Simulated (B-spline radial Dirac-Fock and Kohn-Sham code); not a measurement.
**Internal conversion coefficients of No at 20 keV**

Z = 102 (nobelium), transition energy 20 keV. The computed values come from a radial finite-basis atomic code: a Dirac-Hartree-Slater potential of the neutral atom with a Latter tail (no hole, which puts coefficients of high multipoles low close above an edge), finite nucleus with surface currents. The K shell is not open to conversion at this energy. Subshells that would emit electrons below 1 keV are left out.

| subshell | electron energy (keV) | E1 | E2 | E4 | M2 | M3 |
| --- | --- | --- | --- | --- | --- | --- |
| M1 | 12.35 | 0.237 | 240 | 254000 | 41800 | 2.36e+06 |
| M2 | 12.76 | 0.407 | 7830 | 5.98e+07 | 2020 | 63700 |
| M3 | 14.31 | 0.667 | 7320 | 4.12e+07 | 25800 | 2.02e+07 |
| M4 | 14.96 | 0.347 | 126 | 1.75e+08 | 540 | 209000 |
| M5 | 15.26 | 0.420 | 62.0 | 2.04e+08 | 16.2 | 580000 |
| N1 | 17.93 | 0.0745 | 77.8 | 205000 | 12600 | 846000 |
| N2 | 18.12 | 0.111 | 2250 | 2.69e+07 | 666 | 28300 |
| N3 | 18.55 | 0.177 | 2120 | 1.58e+07 | 7550 | 6.15e+06 |
| N4 | 18.86 | 0.0887 | 39.9 | 6.32e+07 | 182 | 75700 |
| N5 | 18.94 | 0.108 | 18.0 | 7.32e+07 | 5.31 | 199000 |
| N6 | 19.35 | 0.0106 | 0.729 | 270000 | 0.201 | 776 |
| N7 | 19.37 | 0.0126 | 0.803 | 865000 | 0.0696 | 19.4 |
| total |  | 2.82 | 21500 | 7.09e+08 | 98100 | 3.30e+07 |

Q: For a pure M3 transition, what fraction of decays emits a photon?

A: 1/(1 + α) = 3.03e-08 with the total α = 3.30e+07; the total includes the outer subshells that are not listed.
